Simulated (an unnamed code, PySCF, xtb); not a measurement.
Gas-phase reaction R1 → P1 + P2, each structure at its B3LYP-D3(BJ)/def2-TZVP stationary point, reached from a drawn start (curvature not checked).
R1, C3H11GaO (SMILES [CH3][Ga-]([CH3])([CH3])[OH2+]) (charge 0, multiplicity 1):
```xyz
16

C     -0.16825     1.67824    -1.04501
Ga     0.22425    -0.08741    -0.18218
C     -0.52684    -1.73835    -1.01445
C      1.76858    -0.20649     1.07611
O     -1.37554     0.08887     1.44518
H      0.50108     1.83585    -1.89541
H     -0.01457     2.51506    -0.35902
H     -1.18995     1.73066    -1.42950
H     -0.56267    -2.56377    -0.30110
H      0.09846    -2.05569    -1.85330
H     -1.53329    -1.57726    -1.40839
H      1.67737    -1.06889     1.73899
H      2.70200    -0.31816     0.51789
H      1.86788     0.69254     1.68928
H     -1.22190     0.87937     1.97708
H     -2.24671     0.19521     1.04372
```
P1: C2H7GaO (SMILES [CH3][Ga]([CH3])[OH]), charge 0, multiplicity 1.
P2, CH4 (SMILES C) (charge 0, multiplicity 1):
```xyz
5

C      0.000     0.000     0.000
H     -0.711    -0.284    -0.774
H      0.116     1.083     0.007
H     -0.367    -0.332     0.970
H      0.963    -0.467    -0.203
```

```
level                        reaction energy (eV)  minus CCSD(T)/cc-pVTZ
---------------------------  --------------------  ---------------------
GFN1-xTB                                   -1.036                 -0.517
GFN2-xTB                                   -1.101                 -0.582
HF/cc-pVDZ                                 -0.586                 -0.067
HF/cc-pVTZ                                 -0.718                 -0.199
SVWN5/def2-TZVPP                           -0.275                  0.244
PBE/def2-TZVPP                             -0.571                 -0.051
PBE-D4/def2-TZVPP                          -0.469                  0.050
BLYP-D3(BJ)/def2-TZVPP                     -0.606                 -0.087
BLYP-D4/def2-TZVPP                         -0.593                 -0.074
revPBE-D3(BJ)/def2-TZVPP                   -0.519                  0.000
revPBE-D4/def2-TZVPP                       -0.487                  0.032
r2SCAN/def2-TZVPP                          -0.505                  0.014
r2SCAN-D3(BJ)/def2-TZVPP                   -0.471                  0.048
r2SCAN-D4/def2-TZVPP                       -0.474                  0.045
B3LYP/def2-TZVPP                           -0.694                 -0.174
B3LYP-D3(BJ)/def2-TZVPP                    -0.537                 -0.018
B3LYP-D4/def2-TZVPP                        -0.536                 -0.017
PBE0/def2-TZVPP                            -0.509                  0.010
PBE0-D4/def2-TZVPP                         -0.419                  0.100
BHLYP/def2-TZVPP                           -0.620                 -0.101
BHLYP-D3(BJ)/def2-TZVPP                    -0.491                  0.028
BHLYP-D4/def2-TZVPP                        -0.491                  0.028
CAM-B3LYP/def2-TZVPP                       -0.610                 -0.091
CAM-B3LYP-D3(BJ)/def2-TZVPP                -0.522                 -0.003
CAM-B3LYP-D4/def2-TZVPP                    -0.516                  0.003
wB97X-V/def2-TZVPP                         -0.476                  0.043
wB97M-V/def2-TZVPP                         -0.428                  0.091
B2PLYP/def2-TZVPP                          -0.644                 -0.124
B2PLYP-D3(BJ)/def2-TZVPP                   -0.564                 -0.045
B2PLYP-D4/def2-TZVPP                       -0.571                 -0.052
MP2/cc-pVDZ                                -0.420                  0.100
MP2/cc-pVTZ                                -0.546                 -0.027
MP2/cc-pVQZ                                -0.576                 -0.057
SCS-MP2/cc-pVDZ                            -0.473                  0.046
SCS-MP2/cc-pVTZ                            -0.608                 -0.088
SCS-MP2/cc-pVQZ                            -0.638                 -0.119
CCSD/cc-pVDZ                               -0.422                  0.097
CCSD/cc-pVTZ                               -0.543                 -0.024
CCSD(T)/cc-pVDZ                            -0.408                  0.112
CCSD(T)/cc-pVTZ                            -0.519                  0.000
```

 The comparison column counts from a level with limits of its own.

P less R. No zero-point or thermal terms; no spin–orbit coupling. One arrangement of each flexible species, with no search for the lowest.

Cores are frozen in the correlated methods. In cc and def2 sets filled d and f shells under p-block atoms count as core.

The values were computed with the unnamed code (Gaussian basis) for Hartree–Fock, density functionals and correlated methods; PySCF for the D3/D4 terms; xtb for the GFN methods. All values are computed, each at the level named.

The unnamed code is a first-principles code.
